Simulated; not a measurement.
Computed order of ionisation of polonium. At each step one electron was removed from each of the four highest sub-shells of the ion before, moves of one valence electron (up to charge 6) and mostly the configuration listed by NIST too were tried, and the lowest configuration was kept. Calculated with a radial shooting solver on a logarithmic mesh with Libxc functionals: scalar-relativistic Kohn-Sham, PBEsol, spin-polarised, spherical densities, finite nucleus; Fermi nuclear charge, rms radius of each element as measured or else 0.836 A^(1/3) + 0.57 fm. Open shells are filled with parallel spins first.

species  lowest configuration found  NIST configuration  margin to the next tried (eV)  IE (eV)  NIST IE (eV)       kind
Po                         [Hg] 6p4                same                         11.463    8.218         8.418       exp.
Po+                        [Hg] 6p3                same                         12.286   17.809            19  semi-emp.
Po2+                       [Hg] 6p2                same                         10.620   26.173            27  semi-emp.
Po3+                       [Hg] 6p1                same                         11.955   34.884            36     theory
Po4+                           [Hg]                same                         13.598   59.395            57     theory
Po5+             [Xe] 4f14 5d10 6s1                same                         15.722   71.878            69     theory
Po6+                 [Xe] 4f14 5d10                same                         23.726   110.25           108     theory
Po7+                  [Xe] 4f14 5d9                same                         75.425   128.78           125     theory
Po8+                  [Xe] 4f14 5d8                same                         76.705   147.86           146     theory
Po9+                  [Xe] 4f14 5d7                same                         78.019   167.41           166     theory
Po10+                 [Xe] 4f14 5d6                same                         79.369   187.36           186     theory
Po11+                 [Xe] 4f14 5d5                same                         80.756   213.84           209     theory
Po12+                 [Xe] 4f14 5d4                same                         75.964   235.39           235     theory
Po13+                 [Xe] 4f14 5d3                same                         78.126   257.33           257     theory

Reference values: NIST Atomic Spectra Database (exp. = measured, semi-emp. = semi-empirical, theory = theoretical value adopted there). Open shells are spherical and high-spin; term and fine-structure splittings are not resolved. Spin-orbit splitting is averaged out at the scalar-relativistic level.

Beside tabulated values, note that scalar-relativistic runs lack spin-orbit coupling.

Run times: 15 timed runs behind this took 0.26 to 4 s of wall time each (median 0.3 s), on one thread (processor not recorded).
